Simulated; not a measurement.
Exchange energies: the exact (Fock) value of the Kohn-Sham orbitals and density-functional approximations, in hartree. Species: Re2+ [Xe] 4f14 5d5; He+ 1s1; As3+ [Ar] 3d10 4s2; Os3+ [Xe] 4f14 5d5; Kr3+ [Ar] 3d10 4s2 4p3. Calculated with a radial shooting solver on a logarithmic mesh with Libxc functionals: non-relativistic Kohn-Sham, PBE, spin-polarised, spherical densities, point nucleus. Every spin shell is full or empty, so the densities are truly spherical. Functionals are evaluated on that one density, not self-consistently.

functional      Re2+        He+      As3+      Os3+      Kr3+
exact       -309.684  -0.618988  -80.4798  -316.204  -92.7511
LDA          -297.81   -0.53152   -75.945   -304.06   -87.610
PBE          -308.88   -0.60738   -80.264   -315.31   -92.388
PBEsol       -304.24   -0.58081   -78.492   -310.59   -90.424
revPBE       -309.17   -0.61646   -80.431   -315.60   -92.568
AM05         -298.47   -0.55143   -76.348   -304.74   -88.040
B86b         -309.98   -0.61327   -80.661   -316.42   -92.831
EV93         -308.45   -0.64371   -80.697   -314.86   -92.793
revTPSS      -307.14   -0.61957   -79.954   -313.53   -92.021
SCAN         -310.09   -0.61966   -80.744   -316.56   -92.993
TASK         -304.08   -0.61966   -78.508   -310.48   -90.516

Run times: 5 timed runs behind this took 0.1 to 0.41 s of wall time each (median 0.28 s), on one thread (processor not recorded).
